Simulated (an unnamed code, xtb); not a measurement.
**Two isomers of C4H4BrNO**

Structure a is `N#CCCC(=O)Br`, a singlet and structure b is `Cc1ncc(Br)o1`, a singlet. Both are isolated molecules in the gas phase, relaxed with B3LYP-D3(BJ)/def2-SVP; the shapes shown needn't be the lowest conformers.

a (Å):

```xyz
11

C     1.2504   -1.2747    3.0853
C     1.6391   -0.5700    1.8648
C     0.6122   -0.7700    0.7403
C     1.0207   -0.0415   -0.5159
Br   -0.2984   -0.2885   -1.9736
N     0.9207   -1.8418    4.0397
O     1.9943    0.6120   -0.6745
H     1.7541    0.5022    2.0891
H     2.6304   -0.9265    1.5433
H    -0.3874   -0.4110    1.0326
H     0.4843   -1.8351    0.4897
```

b (Å):

| atom | x (Å) | y (Å) | z (Å) |
| --- | --- | --- | --- |
| C | 0.7291 | 1.2547 | -0.8306 |
| C | -0.1086 | 0.8085 | 0.3108 |
| C | -1.5895 | 0.5040 | 1.8225 |
| C | -0.6117 | -0.4261 | 2.0118 |
| Br | -0.3657 | -1.7931 | 3.2483 |
| N | -1.2429 | 1.2798 | 0.7289 |
| O | 0.3404 | -0.2452 | 1.0555 |
| H | 1.7262 | 1.5744 | -0.4880 |
| H | 0.8718 | 0.4400 | -1.5584 |
| H | 0.2301 | 2.0972 | -1.3247 |
| H | -2.5010 | 0.6574 | 2.3950 |

**Question.** Estimate E(b) − E(a) at the level CCSD(T)/def2-SVP + ΔMP2/def2-TZVPP.

**Answer.** Calculated at CCSD(T)/def2-SVP + ΔMP2/def2-TZVPP: E(b) − E(a) = +0.328 eV, so structure a lies lower.

How the difference moves with the method:

```
                             level               geometry  E(b) − E(a) (eV)  departure from the last row (eV)  job, with rough time for the two
                          GFN2-xTB               GFN2-xTB              −1.287                            −1.615                      optimisation
                         HF/STO-3G               GFN2-xTB              −0.639                            −0.967               single point, 0.4 s
                r2SCAN-D4/def2-SVP               GFN2-xTB              +0.037                            −0.291               single point, 3.3 s
             B3LYP-D3(BJ)/def2-SVP  B3LYP-D3(BJ)/def2-SVP              +0.201                            −0.126                optimisation, 27 s
                       HF/def2-SVP  B3LYP-D3(BJ)/def2-SVP              +0.526                            +0.198           part of the CCSD(T) run
                      MP2/def2-SVP  B3LYP-D3(BJ)/def2-SVP              +0.427                            +0.099           part of the CCSD(T) run
                  CCSD(T)/def2-SVP  B3LYP-D3(BJ)/def2-SVP              +0.437                            +0.110                      single point
CCSD(T)/def2-SVP + ΔMP2/def2-TZVPP  B3LYP-D3(BJ)/def2-SVP              +0.328                                                  single point, 61 s
```

As drawn, b has 2 C∷N, 1 C∷C, 2 C∷O in place of 1 C≡N, 2 C–C, 1 C=O (∷ is an aromatic bond). Structure a has no ring, b a 5-membered ring (with an aromatic ring).

GFN2-xTB, HF/STO-3G put the two in the other order. The largest departure from CCSD(T)/def2-SVP + ΔMP2/def2-TZVPP is that of GFN2-xTB, 1.615 eV. The last row adds to CCSD(T) the change of the MP2 difference between the two basis sets, here −0.110 eV.

With thermal terms from frequencies at re-optimised GFN2-xTB minima (ideal gas, soft modes damped towards free rotors, one conformer each, 298.15 K, 1 atm): the zero-point term adds +0.050 eV; ΔH is +0.350 and ΔG +0.427 eV.

The correlated steps freeze 15 core orbitals; the filled d shell of Br is correlated, in a basis made for valence electrons. Codes used: unnamed code, xtb 6.7.1; the last row on 4 threads of Arm Neoverse V2 on a shared host.
